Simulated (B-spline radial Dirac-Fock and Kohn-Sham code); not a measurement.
At³⁶⁺: scattering cross sections and density moments

System: At³⁶⁺, configuration [Kr] 4d10 4f3.

The computed values come from an atomic code on a B-spline grid: Dirac-Fock orbitals of the configuration average with a finite nucleus.

* Sum of ⟨r⟩: 10.93 bohr
* Sum of ⟨r²⟩: 3.675 bohr²
* Sum of ⟨1/r⟩: 633.62 per bohr
* Langevin diamagnetic susceptibility: -2.91 × 10⁻⁶ cm³/mol
* Lamb shielding (α²/3)Σ⟨1/r⟩: 11250 ppm

Coherent scattering is the Thomson cross section weighted by f₀², without anomalous dispersion; incoherent scattering is Klein-Nishina weighted by S. The Lamb formula is the non-relativistic shielding expression. Electron correlation is left out. A dash stands where the photon energy is too low for the impulse approximation behind that column.

```
hν (keV)  coherent (b)  incoherent (b)  incoherent per electron (b)
       2          1575               –                            –
       5          1464               –                            –
      10          1167           3.339                       0.0681
      30         413.7           11.44                        0.234
      50         209.4           15.30                        0.312
     100         71.04           18.06                        0.368
     500         3.992           13.56                        0.277
    1000         1.052           10.17                        0.207
```

Incoherent scattering overtakes coherent scattering between 100 and 500 keV.
